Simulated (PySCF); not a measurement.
Isomers of C5H13FSi2.

All values: PBE0/pcSseg-1 (PySCF) at GFN2-xTB geometries, gas phase, one conformer each.

Task: Rank by the lowest Hirshfeld charge on any atom, lowest value first.
A. `[CH2:1]=[C:2]([CH3:3])[SiH2:4][C@@H:5]([F:6])[CH2:7][SiH3:8]` with C1–C2–Si4–C5 -108°, C2–Si4–C5–F6 -74°, Si4–C5–C7–Si8 72°
B. `[CH2:1]=[CH:2][C:3]([SiH3:4])([SiH3:5])[CH2:6][CH2:7][F:8]` with C1–C2–C3–Si4 91°, C2–C3–C6–C7 66°, C3–C6–C7–F8 75°
C. `[CH3:1][C@@H:2]([F:3])/[CH:4]=[CH:5]\[CH:6]([SiH3:7])[SiH3:8]` with C1–C2–C4–C5 89°, C4–C5–C6–Si7 -122°
D. `[CH3:1][Si@@H:2]([SiH3:3])[C@H:4]1[CH2:5][C@H:6]([F:7])[CH2:8]1` with C1–Si2–C4–C5 73°, Si2–C4–C5–C6 103°, C4–C5–C6–F7 132°, C5–C6–C8–C4 -14°, Si2–C4–C8–C6 -103°
E. `[CH3:1][CH2:2][SiH2:3][CH2:4]/[C:5]([SiH3:6])=[CH:7]/[F:8]` with C1–C2–Si3–C4 64°, C2–Si3–C4–C5 59°, Si3–C4–C5–Si6 77°

Result: D (-0.212 e), C (-0.188 e), A (-0.168 e), E (-0.157 e), B (-0.140 e).

Task: Rank by dipole moment, lowest first.
A. `[CH2:1]=[CH:2][C:3]([SiH3:4])([SiH3:5])[CH2:6][CH2:7][F:8]` with C1–C2–C3–Si4 91°, C2–C3–C6–C7 66°, C3–C6–C7–F8 75°
B. `[CH3:1][Si@@H:2]([SiH3:3])[C@H:4]1[CH2:5][C@H:6]([F:7])[CH2:8]1` with C1–Si2–C4–C5 73°, Si2–C4–C5–C6 103°, C4–C5–C6–F7 132°, C5–C6–C8–C4 -14°, Si2–C4–C8–C6 -103°
C. `[CH2:1]=[C:2]([CH3:3])[SiH2:4][C@@H:5]([F:6])[CH2:7][SiH3:8]` with C1–C2–Si4–C5 -108°, C2–Si4–C5–F6 -74°, Si4–C5–C7–Si8 72°

Result: C (1.17 D), B (1.70 D), A (1.95 D).

Task: Rank by HOMO energy, highest first.
A. `[CH3:1][Si@@H:2]([SiH3:3])[C@H:4]1[CH2:5][C@H:6]([F:7])[CH2:8]1` with C1–Si2–C4–C5 73°, Si2–C4–C5–C6 103°, C4–C5–C6–F7 132°, C5–C6–C8–C4 -14°, Si2–C4–C8–C6 -103°
B. `[CH3:1][CH2:2][SiH2:3][CH2:4]/[C:5]([SiH3:6])=[CH:7]/[F:8]` with C1–C2–Si3–C4 64°, C2–Si3–C4–C5 59°, Si3–C4–C5–Si6 77°
C. `[CH2:1]=[CH:2][C:3]([SiH3:4])([SiH3:5])[CH2:6][CH2:7][F:8]` with C1–C2–C3–Si4 91°, C2–C3–C6–C7 66°, C3–C6–C7–F8 75°
D. `[CH2:1]=[C:2]([CH3:3])[SiH2:4][C@@H:5]([F:6])[CH2:7][SiH3:8]` with C1–C2–Si4–C5 -108°, C2–Si4–C5–F6 -74°, Si4–C5–C7–Si8 72°

Result: B (-7.02 eV), C (-7.15 eV), D (-7.56 eV), A (-8.06 eV).

All values together:

```csv
SMILES,μ (D),HOMO (eV),LUMO (eV),lowest IAO charge (e),highest IAO charge (e),lowest Hirshfeld charge (e),highest Hirshfeld charge (e)
C[Si@@H]([SiH3])[C@H]1C[C@H](F)C1,1.70,-8.06,0.14,-0.701 (C),+0.615 (Si),-0.212 (C),+0.282 (Si)
C[C@@H](F)/C=C\C([SiH3])[SiH3],1.78,-7.10,-0.18,-0.639 (C),+0.605 (Si),-0.188 (C),+0.313 (Si)
CC[SiH2]C/C([SiH3])=C/F,1.63,-7.02,-0.26,-0.533 (C),+0.754 (Si),-0.157 (C),+0.342 (Si)
C=C(C)[SiH2][C@@H](F)C[SiH3],1.17,-7.56,-0.27,-0.546 (C),+0.725 (Si),-0.168 (C),+0.326 (Si)
C=CC([SiH3])([SiH3])CCF,1.95,-7.15,-0.07,-0.478 (C),+0.602 (Si),-0.140 (C),+0.303 (Si)
```

Conformers: `[CH3:1][Si@@H:2]([SiH3:3])[C@H:4]1[CH2:5][C@H:6]([F:7])[CH2:8]1` with C1–Si2–C4–C5 73°, Si2–C4–C5–C6 103°, C4–C5–C6–F7 132°, C5–C6–C8–C4 -14°, Si2–C4–C8–C6 -103°; `[CH3:1][C@@H:2]([F:3])/[CH:4]=[CH:5]\[CH:6]([SiH3:7])[SiH3:8]` with C1–C2–C4–C5 89°, C4–C5–C6–Si7 -122°; `[CH3:1][CH2:2][SiH2:3][CH2:4]/[C:5]([SiH3:6])=[CH:7]/[F:8]` with C1–C2–Si3–C4 64°, C2–Si3–C4–C5 59°, Si3–C4–C5–Si6 77°; `[CH2:1]=[C:2]([CH3:3])[SiH2:4][C@@H:5]([F:6])[CH2:7][SiH3:8]` with C1–C2–Si4–C5 -108°, C2–Si4–C5–F6 -74°, Si4–C5–C7–Si8 72°; `[CH2:1]=[CH:2][C:3]([SiH3:4])([SiH3:5])[CH2:6][CH2:7][F:8]` with C1–C2–C3–Si4 91°, C2–C3–C6–C7 66°, C3–C6–C7–F8 75°.

Timing: 5 timed runs behind this (PBE0/pcSseg-1 NMR shielding; inputs of 21 atoms) took 59 s to 2.1 min of wall time each (median 93 s), on one thread of various Arm Neoverse and Intel Xeon processors. The hosts were shared with other jobs.
